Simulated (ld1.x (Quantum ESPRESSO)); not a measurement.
**Plane-wave convergence, TM semilocal potential for neptunium (Np)**

```
Element                 : Np
Generator               : ld1.x (Quantum ESPRESSO) 7.5
Type                    : norm-conserving Troullier–Martins (semilocal form)
Functional              : PBE
Relativity              : scalar-relativistic
Frozen core             : [Xe] 4f14 5d10 6s2
Valence charge          : 13
Reference configuration : 5f4 6p6 6d1 7s0 7p0 (charge +2)
Partial waves           : 7s (bound, empty): rc 2.70 bohr; 6p (bound): rc 3.10 bohr; 5f (bound): rc 1.20 bohr; 6d (bound): rc 3.85 bohr
Local potential         : the d channel
Core correction         : a·sin(br)/r model core, default radius (core density twice the valence density)
```

The pseudo-atom Hamiltonian at the reference potential is diagonalised in spherical Bessel functions j_l(qr) that vanish at 20 bohr, with q² up to the cutoff. All-electron valence levels (Ry): 7s -1.1149, 6p -2.7382, 7p -0.7520, 5f -1.2866, 6d -1.0519.

How do the lowest levels (Ry) of each channel move with the cutoff, and are there ghosts?

```tsv
cutoff (Ry)	s #1	p #1	p #2	f #1	f #2	d #1	d #2	Σ f·Δε (mRy)
8	-1.1069	-2.7237	-0.7750	-0.3710	-0.2010	-1.0449	-0.4034	3755.6
15	-1.1123	-2.7379	-0.7922	-0.4108	-0.2223	-1.0519	-0.4059	3504.6
30	-1.1146	-2.7382	-0.7923	-0.5734	-0.2737	-1.0519	-0.4059	2852.7
45	-1.1148	-2.7382	-0.7923	-0.8420	-0.3039	-1.0519	-0.4059	1778.4
60	-1.1149	-2.7382	-0.7923	-1.0407	-0.3149	-1.0519	-0.4059	983.5
90	-1.1149	-2.7382	-0.7923	-1.2417	-0.3226	-1.0519	-0.4059	179.5
140	-1.1149	-2.7382	-0.7923	-1.2859	-0.3240	-1.0519	-0.4059	2.6
200	-1.1149	-2.7382	-0.7923	-1.2865	-0.3240	-1.0519	-0.4059	0.2
400	-1.1149	-2.7382	-0.7923	-1.2866	-0.3240	-1.0519	-0.4059	0.0
```

Result: ghost state, extra bound levels that the all-electron valence spectrum of the same l lacks: p at -10.8 eV; the semilocal form is local in each channel, so this says nothing of the separable form that plane-wave codes build from it (a true bound ghost makes a file unfit for plane-wave use); 10 mRy is reached at 140 Ry and 1 mRy at 160 Ry.

Cost: the run behind this took 2.3 s on one thread (processor not recorded).
